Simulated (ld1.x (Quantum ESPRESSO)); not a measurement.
LDA (PZ) PAW dataset for bismuth, scalar-relativistic all-electron reference.

Input for ld1.x (Quantum ESPRESSO) 7.5:

```
&input
   title='Bi', zed=83., rel=1, dft='PZ', iswitch=3,
   config='[Xe] 4f14 5d10 6s2 6p3',
   nld=3, rlderiv=3.05, eminld=-4.0, emaxld=5.0, deld=0.02
 /
 &inputp
   pseudotype=3, lpaw=.true., tm=.true., lloc=-1, rcloc=1.50,
   nlcc=.true., new_core_ps=.true.,
   which_augfun='PSQ', rmatch_augfun_nc=.true.,
   file_pseudopw='Bi.UPF', file_wfcaegen='ae.wfc', file_wfcncgen='nc.wfc', file_beta='beta', file_chi='chi', file_wfcusgen='us.wfc'
 /
6
6S  1  0   2.00   0.00  1.75  2.20  0.0
6S  1  0   0.00  -0.65  1.75  2.20  0.0
6P  2  1   3.00   0.00  2.55  2.80  0.0
6P  2  1   0.00   1.70  2.55  2.80  0.0
5D  3  2  10.00   0.00  1.30  1.55  0.0
5D  3  2   0.00  -1.45  1.30  1.55  0.0
 &test
   configts(1)='5d10 6s2 6p3'
 /
```

Command:

```bash
ld1.x < Bi.in > Bi.out
```

Output (shortened: banner, matrices, multipoles, cross overlaps and the repeated all-electron block are left out):

```
Program LD1 v.7.5
     --------------------------- All-electron run ----------------------------

     Bi
     scalar relativistic calculation

     atomic number is 83.00
     dft =PZ   lsd =0 sic =0 latt =0  beta=0.20 tr2=1.0E-14
     Exchange-correlation= PZ
                           (   1   1   0   0   0   0   0)
     mesh =1283 r(mesh) = 100.09897 a.u. xmin = -7.00 dx = 0.01250
     1 Ry =  13.60569312 eV, c = 137.03599908

     n l     nl                  e(Ry)          e(Ha)          e(eV)
     1 0     1S 1( 2.00)     -6660.3049     -3330.1524    -90618.0646
     2 0     2S 1( 2.00)     -1196.7640      -598.3820    -16282.8042
     2 1     2P 1( 6.00)     -1023.9131      -511.9565    -13931.0471
     3 0     3S 1( 2.00)      -288.8585      -144.4292     -3930.1197
     3 1     3P 1( 6.00)      -239.4950      -119.7475     -3258.4952
     4 0     4S 1( 2.00)       -66.2436       -33.1218      -901.2901
     4 1     4P 1( 6.00)       -50.0695       -25.0347      -681.2301
     3 2     3D 1(10.00)      -189.8974       -94.9487     -2583.6851
     5 0     5S 1( 2.00)       -11.6146        -5.8073      -158.0248
     5 1     5P 1( 6.00)        -7.0526        -3.5263       -95.9551
     4 2     4D 1(10.00)       -31.5972       -15.7986      -429.9012
     4 3     4F 1(14.00)       -11.2417        -5.6209      -152.9513
     5 2     5D 1(10.00)        -1.9979        -0.9989       -27.1825
     6 0     6S 1( 2.00)        -1.0849        -0.5424       -14.7601
     6 1     6P 1( 3.00)        -0.3509        -0.1755        -4.7745

     final scf error:  4.3E-15 reached in  32 iterations

     Etot =  -43038.636449 Ry,  -21519.318224 Ha, -585570.479956 eV

     Ekin =   48824.772900 Ry,   24412.386450 Ha,  664294.876876 eV
     Encl = -107620.615714 Ry,  -53810.307857 Ha,-1464253.071117 eV
     Eh   =   16523.507501 Ry,    8261.753750 Ha,  224813.772369 eV
     Exc  =    -766.301135 Ry,    -383.150568 Ha,  -10426.058084 eV

     normalization and overlap integrals

     s(1S/1S) =  1.000000  <r> =   0.0158  <r2> =    0.0003  r(max) =   0.0096
     s(2S/2S) =  1.000000  <r> =   0.0665  <r2> =    0.0052  r(max) =   0.0561
     s(2P/2P) =  1.000000  <r> =   0.0606  <r2> =    0.0045  r(max) =   0.0471
     s(3S/3S) =  1.000000  <r> =   0.1717  <r2> =    0.0337  r(max) =   0.1582
     s(3P/3P) =  1.000000  <r> =   0.1738  <r2> =    0.0350  r(max) =   0.1582
     s(4S/4S) =  1.000000  <r> =   0.3773  <r2> =    0.1606  r(max) =   0.3565
     s(4P/4P) =  1.000000  <r> =   0.4029  <r2> =    0.1844  r(max) =   0.3748
     s(3D/3D) =  1.000000  <r> =   0.1575  <r2> =    0.0290  r(max) =   0.1295
     s(5S/5S) =  1.000000  <r> =   0.8299  <r2> =    0.7716  r(max) =   0.7739
     s(5P/5P) =  1.000000  <r> =   0.9475  <r2> =    1.0123  r(max) =   0.8553
     s(4D/4D) =  1.000000  <r> =   0.4227  <r2> =    0.2062  r(max) =   0.3795
     s(4F/4F) =  1.000000  <r> =   0.4411  <r2> =    0.2322  r(max) =   0.3434
     s(5D/5D) =  1.000000  <r> =   1.2360  <r2> =    1.7707  r(max) =   1.0316
     s(6S/6S) =  1.000000  <r> =   2.1663  <r2> =    5.3160  r(max) =   1.8564
     s(6P/6P) =  1.000000  <r> =   3.0419  <r2> =   10.7260  r(max) =   2.4441

     ------------------------ End of All-electron run ------------------------

     --------------------- Generating PAW atomic setup --------------------

      Generating local potential from pseudized AE potential:
      Matching radius rcloc =   1.5000

      Local pseudo, rcloc= 1.501 Estimated cut-off energy=    11.18 Ry

      Computing core charge for nlcc:

       r > 0.86 : true rho core
      Core charge pseudized with two Bessel functions
      Integrated core pseudo-charge :  21.28
      Wfc-us  6S rcutus= 2.184  Estimated cut-off energy=     9.95 Ry
      Wfc-us  6S rcutus= 2.184  Estimated cut-off energy=    10.78 Ry
      Wfc-us  6P rcutus= 2.804  Estimated cut-off energy=     9.78 Ry
      Wfc-us  6P rcutus= 2.804  Estimated cut-off energy=    17.11 Ry
      Wfc-us  5D rcutus= 1.539  Estimated cut-off energy=    49.66 Ry
      Wfc-us  5D rcutus= 1.539  Estimated cut-off energy=    52.14 Ry

     Required augmentation: PSQ   radius:    2.800000

     Q pseudized with Bessel functions
     Expected ecutrho=     221.9505 due to l1=  2   l2=  2

     Estimated PAW energy = -883.268254 Ryd

     ------------------- End of pseudopotential generation -------------------

     Computing logarithmic derivative in   3.04174
     Computing logarithmic derivative in   3.04174
     Computing the partial wave expansion
     R is outside the sphere for l=    0 j= 0.00
     R is outside the sphere for l=    0 j= 0.00
     R is outside the sphere for l=    1 j= 0.00
     R is outside the sphere for l=    1 j= 0.00
     R is outside the sphere for l=    2 j= 0.00
     R is outside the sphere for l=    2 j= 0.00

     ---------------------- Testing the pseudopotential ----------------------

     Bi
     scalar relativistic calculation

     atomic number is 83.00   valence charge is 15.00
     dft = SLA  PZ   NOGX NOGC   lsd =0 sic =0 latt =0  beta=0.20 tr2=1.0E-14
     mesh =1283 r(mesh) = 100.09897 xmin = -7.00 dx = 0.01250

     n l     nl             e AE (Ry)        e PS (Ry)    De AE-PS (Ry)
     3 2     5D   1(10.00)       -1.99788       -1.99789        0.00002
     1 0     6S   1( 2.00)       -1.08485       -1.08486        0.00000
     2 1     6P   1( 3.00)       -0.35092       -0.35092        0.00000

     eps = 5.9E-15  iter =  6

     Etot =  -43038.636449 Ry,  -21519.318224 Ha, -585570.479956 eV
     Etotps =  -883.268334 Ry,    -441.634167 Ha,  -12017.477899 eV

     Ekin =     298.419179 Ry,     149.209589 Ha,    4060.199769 eV
     Encl =    -539.360885 Ry,    -269.680443 Ha,   -7338.378684 eV
     Ehrt =     123.974468 Ry,      61.987234 Ha,    1686.758573 eV
     Ecxc =    -766.301096 Ry,    -383.150548 Ha,  -10426.057556 eV
     (Ecc =     -58.351427 Ry,     -29.175714 Ha,    -793.911615 eV)

     ---------------------- End of pseudopotential test ----------------------
```

Note: ghost states, extra bound levels that the all-electron valence spectrum of the same l lacks: s at -161.6 eV, p at -22.5 eV. A true bound ghost makes a file unfit for plane-wave use.

Generation and configuration tests took about 1.1 s on one core of a shared server CPU.
